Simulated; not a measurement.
`C=C(F)C(F)(F)F` + `O[SiH3]` → `FC(F)(F)O[SiH3]` + `C=CF` at 400 K and 1 bar (substitution at a C–C bond).

Isolated molecules relaxed with PBE0-D4/def2-TZVP; ΔE leaves out vibrations. CCSD(T)/CBS is the MP2 limit (def2-TZVPP, def2-QZVPP) plus CCSD(T) − MP2 in def2-TZVPP, frozen cores.

| species | CCSD(T)/CBS energy (Eh) | H − E (kJ/mol) | S (J/(mol·K)) |
| --- | --- | --- | --- |
| `C=C(F)C(F)(F)F` | -514.49778 | 160.9 | 366.9 |
| `O[SiH3]` | -366.69042 | 120.0 | 276.4 |
| `FC(F)(F)O[SiH3]` | -703.52608 | 148.6 | 383.7 |
| `C=CF` | -177.66469 | 132.8 | 268.3 |

H − E and S are ideal-gas, rigid-rotor, harmonic terms from PBE0-D4/def2-TZVP, for one conformer and one mirror image of each species. 1 Eh = 2625.50 kJ/mol, R = 8.31446 J/(mol·K).

**Question.** By hand: ΔE, ΔH, ΔS and ΔG.

**Answer.** ΔE = (-703.52608) + (-177.66469) − (-514.49778) − (-366.69042) = -0.00257 Eh = -6.7 kJ/mol. Δ(H − E) = 148.6 + 132.8 − 160.9 − 120.0 = 0.5, so ΔH = -6.2 kJ/mol. ΔS = 383.7 + 268.3 − 366.9 − 276.4 = 8.7 J/(mol·K). ΔG = -6.2 − 400 × (8.7)/1000 = -9.7 kJ/mol.

**Question.** By hand: the equilibrium constant, and the temperature at which ΔG would vanish if ΔH and ΔS stayed fixed.

**Answer.** log₁₀ K = −ΔG/(RT ln 10) = 1.3. ΔH and −TΔS have one sign here, so there is no such temperature.

TΔS isn't small against ΔH here. A doubt of 5 kJ/mol in ΔE shifts log₁₀ K by 0.7 here. Other conformers and mirror images would add mixing entropy, several J/(mol·K) or more a flexible species. Modes under 60 cm⁻¹, often nearly free rotors, make the harmonic entropy too high. These are equilibria of isolated gas molecules and say nothing of rates. Largest T1 diagnostic: 0.012 (customary marks: 0.02 for closed shells, 0.045 for open ones).

ΔS is within the doubt of such terms, so its sign, and with it that verdict, could turn.

Wall times of runs on species here (6 to 9 atoms): PBE0-D4/def2-TZVPP single point (4 runs), 1 to 3.1 s each; MP2/def2-QZVPP single point (4 runs), 4.3 to 20 s each; PBE0-D4/def2-TZVP relaxation (4 runs), 6 to 48 s each; PBE0-D4/def2-TZVP vibrational analysis (4 runs), 22 s to 2.3 min each; CCSD(T)/def2-TZVPP single point (4 runs), 5.5 s to 3.4 min each. They ran on 2 to 4 threads of Arm Neoverse V1 (where recorded). Some hosts were shared, so the times are rough. The program was a development build.
